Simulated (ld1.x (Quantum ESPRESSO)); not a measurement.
## Pseudopotential generation for rubidium (Rb): PAW, PBEsol, scalar-relativistic.

The input file (ld1.x (Quantum ESPRESSO) 7.5):

```
&input
   title='Rb', zed=37., rel=1, dft='PBESOL', iswitch=3,
   config='[Kr] 4d1 5s0 5p0',
   nld=3, rlderiv=4.55, eminld=-3.0, emaxld=5.0, deld=0.02
 /
 &inputp
   pseudotype=3, lpaw=.true., tm=.true., lloc=-1, rcloc=2.45,
   nlcc=.true., rcore=1.25,
   which_augfun='BESSEL', rmatch_augfun=2.35,
   file_pseudopw='Rb.UPF', file_wfcaegen='ae.wfc', file_wfcncgen='nc.wfc', file_beta='beta', file_chi='chi', file_wfcusgen='us.wfc'
 /
6
5S  1  0   0.00   0.00  3.00  3.90  0.0
5S  1  0   0.00   1.10  3.00  3.90  0.0
4P  2  1   6.00   0.00  2.30  2.45  0.0
5P  3  1   0.00   0.00  2.30  2.45  0.0
4D  3  2   1.00   0.00  3.50  4.20  0.0
4D  3  2   0.00   1.35  3.50  4.20  0.0
 &test
   configts(1)='4p6 4d1 5s0 5p0'
 /
```

Command:

```bash
ld1.x < Rb.in > Rb.out
```

Output (shortened: banner, matrices, multipoles, cross overlaps and the repeated all-electron block are left out):

```
Program LD1 v.7.5
     --------------------------- All-electron run ----------------------------

     Rb
     scalar relativistic calculation

     atomic number is 37.00
     dft =PBESOL   lsd =0 sic =0 latt =0  beta=0.20 tr2=1.0E-14
     Exchange-correlation= PBESOL
                           (   1   4  10   8   0   0   0)
     mesh =1219 r(mesh) = 100.89517 a.u. xmin = -7.00 dx = 0.01250
     1 Ry =  13.60569312 eV, c = 137.03599908

     n l     nl                  e(Ry)          e(Ha)          e(eV)
     1 0     1S 1( 2.00)     -1104.2781      -552.1390    -15024.4687
     2 0     2S 1( 2.00)      -147.6049       -73.8024     -2008.2668
     2 1     2P 1( 6.00)      -130.8931       -65.4465     -1780.8912
     3 0     3S 1( 2.00)       -21.9692       -10.9846      -298.9065
     3 1     3P 1( 6.00)       -16.6110        -8.3055      -226.0045
     4 0     4S 1( 2.00)        -2.4410        -1.2205       -33.2112
     4 1     4P 1( 6.00)        -1.2698        -0.6349       -17.2761
     3 2     3D 1(10.00)        -7.7422        -3.8711      -105.3376
     4 2     4D 1( 1.00)        -0.0460        -0.0230        -0.6258
     5 0     5S 1( 0.00)        -0.2061        -0.1031        -2.8045
     5 1     5P 1( 0.00)        -0.0968        -0.0484        -1.3173

     final scf error:  8.5E-15 reached in  38 iterations

     Etot =   -5958.526314 Ry,   -2979.263157 Ha,  -81069.880499 eV

     Ekin =    6101.978260 Ry,    3050.989130 Ha,   83021.643651 eV
     Encl =  -14360.580961 Ry,   -7180.290480 Ha, -195385.657620 eV
     Eh   =    2497.594821 Ry,    1248.797411 Ha,   33981.508683 eV
     Exc  =    -197.518435 Ry,     -98.759218 Ha,   -2687.375213 eV

     normalization and overlap integrals

     s(1S/1S) =  1.000000  <r> =   0.0403  <r2> =    0.0022  r(max) =   0.0264
     s(2S/2S) =  1.000000  <r> =   0.1779  <r2> =    0.0373  r(max) =   0.1498
     s(2P/2P) =  1.000000  <r> =   0.1552  <r2> =    0.0294  r(max) =   0.1196
     s(3S/3S) =  1.000000  <r> =   0.5110  <r2> =    0.2999  r(max) =   0.4500
     s(3P/3P) =  1.000000  <r> =   0.5191  <r2> =    0.3149  r(max) =   0.4444
     s(4S/4S) =  1.000000  <r> =   1.4549  <r2> =    2.4151  r(max) =   1.2543
     s(4P/4P) =  1.000000  <r> =   1.7216  <r2> =    3.4392  r(max) =   1.4213
     s(3D/3D) =  1.000000  <r> =   0.5255  <r2> =    0.3384  r(max) =   0.3922
     s(4D/4D) =  1.000000  <r> =   8.0633  <r2> =   81.8557  r(max) =   7.3088
     s(5S/5S) =  1.000000  <r> =   5.1995  <r2> =   31.4372  r(max) =   4.1127
     s(5P/5P) =  1.000000  <r> =   7.8219  <r2> =   70.0449  r(max) =   6.6133

     ------------------------ End of All-electron run ------------------------

     --------------------- Generating PAW atomic setup --------------------

      Generating local potential from pseudized AE potential:
      Matching radius rcloc =   2.4500

      Local pseudo, rcloc= 2.433 Estimated cut-off energy=     4.17 Ry

      Computing core charge for nlcc:

       r > 1.25 : true rho core
       r < 1.25 : rho core = a sin(br)/r    a=   3.52  b=   1.98

      Integrated core pseudo-charge :   3.73
      Wfc-us  5S rcutus= 3.912  Estimated cut-off energy=     8.02 Ry
      Wfc-us  5S rcutus= 3.912  Estimated cut-off energy=     5.67 Ry
      Wfc-us  4P rcutus= 2.433  Estimated cut-off energy=    13.96 Ry
      Wfc-us  5P rcutus= 2.433  Estimated cut-off energy=    24.13 Ry
      Wfc-us  4D rcutus= 4.217  Estimated cut-off energy=     6.20 Ry
      Wfc-us  4D rcutus= 4.217  Estimated cut-off energy=     6.55 Ry

     Required augmentation: BESSEL   radius:    2.350000
     Suggested rho cutoff for augmentation:  17.63 Ry

     Estimated PAW energy = -217.619792 Ryd

     ------------------- End of pseudopotential generation -------------------

     Computing logarithmic derivative in   4.57383

       Warning: n=1, l=0 expected 0 nodes, found 1
       Setting wfc to zero for this iteration
       (This warning will only be printed once per wavefunction)

       Zero norm: self consistency problem; state:  3 (l=  0, j=0.0)
     Computing logarithmic derivative in   4.57383
     Computing the partial wave expansion
     R is outside the sphere for l=    0 j= 0.00
     R is outside the sphere for l=    0 j= 0.00
     R is outside the sphere for l=    1 j= 0.00
     R is outside the sphere for l=    1 j= 0.00
     R is outside the sphere for l=    2 j= 0.00
     R is outside the sphere for l=    2 j= 0.00

     ---------------------- Testing the pseudopotential ----------------------

     Rb
     scalar relativistic calculation

     atomic number is 37.00   valence charge is  7.00
     dft = SLA  PW   PSX  PSC   lsd =0 sic =0 latt =0  beta=0.20 tr2=1.0E-14
     mesh =1219 r(mesh) = 100.89517 xmin = -7.00 dx = 0.01250

     n l     nl             e AE (Ry)        e PS (Ry)    De AE-PS (Ry)
     2 1     4P   1( 6.00)       -1.26977       -1.26977        0.00000
     3 2     4D   1( 1.00)       -0.04600       -0.04600        0.00000
     1 0     5S   1( 0.00)       -0.20612       -0.20612        0.00000
     3 1     5P   1( 0.00)       -0.09682       -0.09682       -0.00000

     eps = 2.6E-16  iter =  4

     Etot =   -5958.526314 Ry,   -2979.263157 Ha,  -81069.880499 eV
     Etotps =  -217.619792 Ry,    -108.809896 Ha,   -2960.868109 eV

     Ekin =      51.764336 Ry,      25.882168 Ha,     704.289675 eV
     Encl =     -92.918206 Ry,     -46.459103 Ha,   -1264.216591 eV
     Ehrt =      21.052513 Ry,      10.526256 Ha,     286.434028 eV
     Ecxc =    -197.518436 Ry,     -98.759218 Ha,   -2687.375221 eV
     (Ecc =      -3.485707 Ry,      -1.742854 Ha,     -47.425461 eV)

     ---------------------- End of pseudopotential test ----------------------
```

The ghost test of this file was not conclusive. Its overlap operator is not positive definite in a basis up to 400 Ry (lowest eigenvalue s -0.09), so the file is unfit for use: the generalised eigenproblem breaks down once the basis is large enough, and its test numbers describe a broken file.

Generation and configuration tests took about 2.2 s on one core of a shared server CPU.

Transferability test of the new file with ld1.x, input:

```
&input
   title='Rb', zed=37., rel=1, dft='PBESOL', iswitch=2,
   config='[Kr] 4d1 5s0 5p0'
 /
 &test
   file_pseudo='Rb.UPF', nconf=7,
   configts(1)='4p6 4d1 5s0 5p0',
   configts(2)='4p6 4d0 5s1 5p0',
   configts(3)='4p6 4d0 5s0 5p0',
   configts(4)='4p6 4d0 5s0.5 5p0',
   configts(5)='4p6 4d0.5 5s0.5 5p0',
   configts(6)='4p5 4d0 5s1 5p0',
   configts(7)='4p6 4d0 5s0 5p1'
 /
```

```bash
ld1.x < Rb.test.in > Rb.test.out
```

Pseudopotential blocks of its output, shortened (energy terms left out; the distinct warnings before each block abridged to one line each):

```
     Warning: n=1, l=0 expected 0 nodes, found 1
     ---------------------- Testing the pseudopotential ----------------------

     n l     nl             e AE (Ry)        e PS (Ry)    De AE-PS (Ry)
     2 1     4P   1( 6.00)       -1.26977       -1.26977        0.00000
     3 2     4D   1( 1.00)       -0.04600       -0.04600        0.00000
     1 0     5S   1( 0.00)       -0.20612       -0.20612        0.00000
     3 1     5P   1( 0.00)       -0.09682       -0.09682       -0.00000

     eps = 1.8E-16  iter =  4

     Etot =   -5958.526314 Ry,   -2979.263157 Ha,  -81069.880499 eV
     Etotps =  -217.619792 Ry,    -108.809896 Ha,   -2960.868109 eV

     ---------------------- End of pseudopotential test ----------------------

          BEWARE! Errors in PS-KS equations
     Warning: n=2, l=1 expected 0 nodes, found 1
     Warning: n=3, l=2 expected 0 nodes, found 1
     ---------------------- Testing the pseudopotential ----------------------

     n l     nl             e AE (Ry)        e PS (Ry)    De AE-PS (Ry)
     2 1     4P   1( 6.00)       -1.17438       -1.59104        0.41666  !
     3 2     4D   1( 0.00)        0.00000        0.00000        0.00000
     1 0     5S   1( 1.00)       -0.16333       -0.16333        0.00000
     3 1     5P   1( 0.00)       -0.05418       -0.05540        0.00121

     eps = 5.4E-15  iter = 12

     Etot =   -5958.688803 Ry,   -2979.344401 Ha,  -81072.091264 eV
     Etotps =  -217.646565 Ry,    -108.823282 Ha,   -2961.232366 eV
     dEtot_ae =      -0.162488 Ry
     dEtot_ps =      -0.026772 Ry,   Delta E=      -0.135716 Ry

     ---------------------- End of pseudopotential test ----------------------

          ---------------------- Testing the pseudopotential ----------------------

     n l     nl             e AE (Ry)        e PS (Ry)    De AE-PS (Ry)
     2 1     4P   1( 6.00)       -1.59061       -1.59104        0.00043
     3 2     4D   1( 0.00)       -0.26865       -0.26883        0.00018
     1 0     5S   1( 0.00)       -0.43469       -0.43469        0.00000
     3 1     5P   1( 0.00)       -0.25811       -0.25820        0.00009

     eps = 9.5E-15  iter =  9

     Etot =   -5958.389741 Ry,   -2979.194870 Ha,  -81068.022321 eV
     Etotps =  -217.483238 Ry,    -108.741619 Ha,   -2959.010196 eV
     dEtot_ae =       0.136574 Ry
     dEtot_ps =       0.136554 Ry,   Delta E=       0.000019 Ry

     ---------------------- End of pseudopotential test ----------------------

          BEWARE! Errors in PS-KS equations
     ---------------------- Testing the pseudopotential ----------------------

     n l     nl             e AE (Ry)        e PS (Ry)    De AE-PS (Ry)
     2 1     4P   1( 6.00)       -1.36837       -1.59104        0.22267  !
     3 2     4D   1( 0.00)       -0.11708       -0.15221        0.03513  !
     1 0     5S   1( 0.50)       -0.29712       -0.29712        0.00000
     3 1     5P   1( 0.00)       -0.16081       -0.10359       -0.05723  !

     eps = 1.7E-16  iter = 14

     Etot =   -5958.574056 Ry,   -2979.287028 Ha,  -81070.530057 eV
     Etotps =  -217.631797 Ry,    -108.815898 Ha,   -2961.031440 eV
     dEtot_ae =      -0.047742 Ry
     dEtot_ps =      -0.012005 Ry,   Delta E=      -0.035737 Ry

     ---------------------- End of pseudopotential test ----------------------

          BEWARE! Errors in PS-KS equations
     ---------------------- Testing the pseudopotential ----------------------

     n l     nl             e AE (Ry)        e PS (Ry)    De AE-PS (Ry)
     2 1     4P   1( 6.00)       -1.23130       -1.59104        0.35974  !
     3 2     4D   1( 0.50)       -0.02824       -0.03697        0.00874  !
     1 0     5S   1( 0.50)       -0.19137       -0.19137        0.00000
     3 1     5P   1( 0.00)       -0.08109       -0.05540       -0.02570  !

     eps = 4.8E-15  iter = 21

     Etot =   -5958.606951 Ry,   -2979.303476 Ha,  -81070.977619 eV
     Etotps =  -217.597410 Ry,    -108.798705 Ha,   -2960.563589 eV
     dEtot_ae =      -0.080637 Ry
     dEtot_ps =       0.022382 Ry,   Delta E=      -0.103019 Ry

     ---------------------- End of pseudopotential test ----------------------

          BEWARE! Errors in PS-KS equations
     ---------------------- Testing the pseudopotential ----------------------

     n l     nl             e AE (Ry)        e PS (Ry)    De AE-PS (Ry)
     2 1     4P   1( 5.00)       -1.95658       -2.49711        0.54053  !
     3 2     4D   1( 0.00)       -0.48124       -0.48124        0.00000
     1 0     5S   1( 1.00)       -0.59324       -0.59324        0.00000
     3 1     5P   1( 0.00)       -0.38784       -0.32331       -0.06453  !

     eps = 9.7E-15  iter = 19

     Etot =   -5957.134359 Ry,   -2978.567179 Ha,  -81050.941976 eV
     Etotps =  -216.039226 Ry,    -108.019613 Ha,   -2939.363411 eV
     dEtot_ae =       1.391956 Ry
     dEtot_ps =       1.580566 Ry,   Delta E=      -0.188610 Ry

     ---------------------- End of pseudopotential test ----------------------

          ---------------------- Testing the pseudopotential ----------------------

     n l     nl             e AE (Ry)        e PS (Ry)    De AE-PS (Ry)
     2 1     4P   1( 6.00)       -1.27989       -1.27996        0.00007
     3 2     4D   1( 0.00)       -0.04370       -0.04367       -0.00003
     1 0     5S   1( 0.00)       -0.20920       -0.20920        0.00000
     3 1     5P   1( 1.00)       -0.09748       -0.09748        0.00000

     eps = 5.6E-15  iter =  9

     Etot =   -5958.579114 Ry,   -2979.289557 Ha,  -81070.598870 eV
     Etotps =  -217.672642 Ry,    -108.836321 Ha,   -2961.587171 eV
     dEtot_ae =      -0.052799 Ry
     dEtot_ps =      -0.052850 Ry,   Delta E=       0.000051 Ry

     ---------------------- End of pseudopotential test ----------------------
```
